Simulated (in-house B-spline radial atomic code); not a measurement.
Ts⁶⁺. Computed with a B-spline radial atomic code. Model: all-electron spherical atom, spin shells full or empty, radial basis limit, no spin-orbit coupling, Breit or QED, empty-state partial waves extrapolated as (l+1/2)^-4, RPA, G0W0 and static COHSEX of the highest shell as one setting changes (uncorrelated shells keep exact exchange).

Configuration taken from the isoelectronic series.

In a row where one electron alone is correlated, RPA and GW hold only self-correlation.

Without the two-electron picture change, core correlation of heavy ions comes too large.

Given: element Ts; charge 6; filled core Rn; hamiltonian one-electron scalar X2C; mean-field start r2SCAN; highest l of empty states 9; nuclear rms radius 6.1289 fm; highest mean-field shell 7s up.

Shell: 5f 7 7, 6d 5 5, 7s 1 0 (electrons up and down).

| lowest nl shells left uncorrelated | RPA correlation energy (hartree) | G0W0 level (eV) | G0W0 minus most complete (meV) | COHSEX level (eV) | linearised minus solved G0W0 (meV) |
| --- | --- | --- | --- | --- | --- |
| 0 | -11.104 | -91.173 | 0 | -93.464 | -12.4 |
| 1 | -10.575 | -91.172 | 0.3 | -93.463 | -12.4 |
| 2 | -10.301 | -91.173 | -0.5 | -93.465 | -12.4 |
| 3 | -9.5701 | -91.172 | 1.1 | -93.462 | -12.4 |
| 4 | -9.3544 | -91.175 | -2.3 | -93.47 | -12.4 |
| 5 | -8.6781 | -91.173 | -0.7 | -93.47 | -12.4 |
| 6 | ? | ? | ? | ? | ? |
| 7 | -7.3285 | -91.175 | -2.7 | -93.481 | -12.4 |
| 8 | -6.7316 | -91.174 | -1.5 | -93.488 | -12.4 |
| 9 | -5.6581 | -91.155 | 18.2 | -93.458 | -12.3 |
| 10 | -4.0654 | -91.086 | 86.4 | -93.36 | -11.9 |
| 11 | ? | ? | ? | ? | ? |
| 12 | -3.4136 | -91.115 | 57.3 | -93.447 | -12.1 |
| 13 | -2.5149 | -91.082 | 90.6 | -93.367 | -12 |
| 14 | -2.3244 | -91.152 | 21 | -93.496 | -12.3 |
| 15 | -0.90361 | -90.769 | 403.5 | -92.862 | -10.5 |
| 16 | -0.5605 | -90.801 | 371.7 | -92.937 | -11.4 |
| 17 | -0.0096819 | -89.736 | 1437 | -90.317 | 1.6 |

**Question.** What follows for lowest nl shells left uncorrelated = 11?

**Answer.** RPA correlation energy -3.9142 hartree; G0W0 level -91.107 eV; G0W0 minus most complete 65.8 meV; COHSEX level -93.409 eV; linearised minus solved G0W0 -12 meV.

**Question.** What follows for lowest nl shells left uncorrelated = 6?

**Answer.** RPA correlation energy -7.5224 hartree; G0W0 level -91.165 eV; G0W0 minus most complete 8 meV; COHSEX level -93.455 eV; linearised minus solved G0W0 -12.3 meV.

Run times: 18 timed runs behind this needed 1.7 to 19 s of wall time each (median 8.7 s), on one thread of AMD EPYC 7R43 (Zen 3). The hosts were shared, so the times are rough.
